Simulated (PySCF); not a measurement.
palladium atom (Pd), singlet (core potentials on Pd).

The PySCF input:
```python
from pyscf import gto, scf, dft

mol = gto.Mole()
mol.atom = '''
    Pd    0.000000    0.000000    0.000000
'''
mol.basis = 'def2-tzvp'
mol.ecp = {'Pd': 'def2-tzvp'}
mol.charge = 0
mol.spin = 0
mol.verbose = 4
mol.build()

mf = dft.RKS(mol)
mf.xc = 'b3lyp'
mf.kernel()
```

Question: What does this run give for the total energy, number of basis functions, HOMO-LUMO gap, HOMO energy?

Answer: 
- total energy = -127.9160 Eh
- number of basis functions = 40
- HOMO-LUMO gap = 2.40 eV
- HOMO energy = -4.93 eV
